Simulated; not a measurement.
Program: an electronic-structure code. Geometries: PBE0-D4/def2-TZVP. ΔE: electronic, gas phase. CBS: MP2 limit from def2 TZ/QZ plus the TZ coupled-cluster correction, frozen cores. DFT in def2-TZVPP. Each species was taken in one conformer, which may not be the lowest.

Reaction (redistribution): `CO[SiH](F)N=C=O` + `C=C[SiH3]` → `C=C[SiH](F)OC` + `O=C=N[SiH3]`

(1) Is it downhill or uphill in electronic energy at CCSD(T)/CBS, and by how much? (Best estimate.)

(2) What do these levels give: ωB97M-V, PBE0, SCS-MP2/def2-TZVPP, HF/def2-QZVPP, HF/CBS(def2), CCSD/CBS(def2)? (Estimate.)

Largest T1 diagnostic among the species: 0.016.

Results:

(1) Computed: Uphill: ΔE = +0.17 eV.

(2) Computed: ωB97M-V 0.17, PBE0 0.18, SCS-MP2/def2-TZVPP 0.16, HF/def2-QZVPP 0.18, HF/CBS(def2) 0.18, CCSD/CBS(def2) 0.17 eV.

Wall-clock times of runs on species here: PBE0-D4/def2-TZVP vibrational analysis (3 runs), 55 to 68 s each. They ran on 2 threads of AMD EPYC 7R13 (where recorded), plus one NVIDIA H100 GPU for one of the runs. Some shared hosts and GPUs; development build.
